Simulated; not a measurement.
Problem. Neutral livermorium is in [Rn] 5f14 6d10 7s2 7p4. Calculated with a radial shooting solver on a logarithmic mesh with Libxc functionals: scalar-relativistic Kohn-Sham, r2SCAN, spin-polarised, spherical densities, finite nucleus; meta-GGA in the generalised Kohn-Sham scheme; Fermi nuclear charge, rms radius of each element as measured or else 0.836 A^(1/3) + 0.57 fm. Open shells are filled with parallel spins first. One electron is removed from 6p, 6d, 7s, 7p in turn, with full relaxation. Which removal costs least, and what does each cost?

Solution. 7p 7.172 eV; 7s 25.500 eV; 6d 32.410 eV; 6p 102.69 eV. The 7p electron leaves first.

Run times: 5 timed runs behind this took 0.25 to 2.8 s of wall time each (median 0.25 s), on one thread (processor not recorded).
